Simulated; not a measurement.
Xe4+, 50 electrons, occupied as [Kr] 4d10 5s2 5p1.75 6s0.25 (fractional occupations, a model configuration). Method: Dirac Kohn-Sham, PBE, spin-unpolarised, spherical densities, finite nucleus; open shells fill j = l - 1/2 first; Fermi nuclear charge, rms radius 4.7859 fm; computed with a radial shooting solver on a logarithmic mesh with Libxc functionals.

X-ray form factor f0, the Fourier transform of the density (f0(0) = 50):

sin(theta)/lambda (1/angstrom)  f0 (electrons)
0.05                                    49.412
0.1                                     47.804
0.15                                    45.529
0.2                                     42.923
0.25                                    40.227
0.3                                     37.591
0.4                                     32.793
0.5                                     28.744
0.6                                     25.411
0.8                                     20.619
1                                       17.600
1.25                                    14.880
1.5                                     12.481
2                                        8.560

Time and hardware: the calculation behind this took 0.17 s of wall time on one thread (processor not recorded).
